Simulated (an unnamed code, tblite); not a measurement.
Cost and result up the ladder for trans-PtH(phosphinine)2Cl (C10H11ClP2Pt) (25 atoms). Charge 0, multiplicity 1. Geometry: PBE-D4/def2-SVP.

```xyz
25

Pt   -0.0060   -0.0114    0.0155
H    -0.5488   -0.9129    1.1997
P     0.4481   -1.8959   -1.1515
C     1.1153   -1.9541   -2.7476
C     1.3671   -3.1643   -3.4021
C     1.1103   -4.4294   -2.8410
C     0.5694   -4.6062   -1.5549
C     0.2283   -3.5520   -0.6974
H     1.3294   -0.9786   -3.2139
H     1.7927   -3.1224   -4.4189
H     1.3441   -5.3244   -3.4373
H     0.4027   -5.6361   -1.1976
H    -0.1922   -3.7587    0.2991
Cl    0.8292    1.3769   -1.8094
P    -0.4907    1.8226    1.2487
C    -0.2372    3.4624    0.7561
C    -0.5660    4.5432    1.5807
C    -1.1239    4.4097    2.8663
C    -1.4094    3.1658    3.4567
C    -1.1726    1.9321    2.8361
H     0.1990    3.5997   -0.2469
H    -0.3759    5.5602    1.1985
H    -1.3477    5.3232    3.4378
H    -1.8461    3.1584    4.4693
H    -1.4194    0.9922    3.3540
```

The unnamed code on 6 threads of AMD EPYC on a shared host; xTB runs through tblite. Times are rough, summed over both states, and most runs start from the orbitals of an earlier one. No level here is sound enough to serve as a yardstick. The other state is a triplet at its own geometry.

In the def2 sets Pt takes a core potential; there is no spin–orbit coupling. The xTB rows come from tblite. The name describes the singlet; other states may take another shape.

Run but left out: HF/def2-SVP, MP2/def2-SVP (singlet: restricted singlet, unstable towards broken spin symmetry).

xTB has no spin-polarisation term.

```csv
level,functions,wall time,triplet − singlet (eV),remarks
GFN2-xTB,87,–,1.51,–
GFN1-xTB,98,–,2.05,–
PBE-D4/def2-SVP,281,39 s,2.00,restricted SCF unstable in HF (singlet)
PBE0-D4/def2-SVP,281,73 s,2.26,restricted SCF unstable in HF (singlet)
```
